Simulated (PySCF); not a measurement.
**Vibration and rotation of SiAt**

UHF-CCSD(T) constants of SiAt, ²Π (doublet), unpaired electrons π ↑ (Si def2-SVPD, At def2-SVPD with ECP60; scalar-relativistic core potentials (PySCF 2.14); masses 27.9769 and 209.9871 u):

| Quantity | Value |
| --- | --- |
| ωe | 313.7 cm⁻¹ |
| ωexe | 1.02 cm⁻¹ |
| Be | 0.10179 cm⁻¹ |
| αe | 0.000458 cm⁻¹ |
| D (centrifugal) | 4.29e-08 cm⁻¹ |
| De to Si + At | 2.57 eV |

Give the vibrational terms G(v) and spacings up to v = 6.

G(v) = ωe(v+½) − ωexe(v+½)².

| v | G(v) (cm⁻¹) | G(v) − G(v−1) | Bv (cm⁻¹) |
| --- | --- | --- | --- |
| 0 | 156.6 |  | 0.1016 |
| 1 | 468.3 | 311.7 | 0.1011 |
| 2 | 777.9 | 309.6 | 0.1006 |
| 3 | 1085.5 | 307.6 | 0.1002 |
| 4 | 1391.0 | 305.5 | 0.0997 |
| 5 | 1694.5 | 303.5 | 0.0993 |
| 6 | 1996.0 | 301.5 | 0.0988 |

How well does the Morse estimate ωe²/(4ωexe) reproduce De, and what is D0?

It gives 2.99 eV, 116 % of the computed De. D0 = De − G(0) = 2.57 − 0.02 = 2.55 eV.

Correlated steps freeze 9 core orbitals. Correlated levels converge slowly with the basis: in double zeta they bind strong bonds too weakly, by up to about 1 eV, and carry superposition errors of some tenths. Spin–orbit coupling is left out, which matters for elements this heavy, above all for dissociation energies. The state was picked by a PBE0 search and need not be the measured ground state.
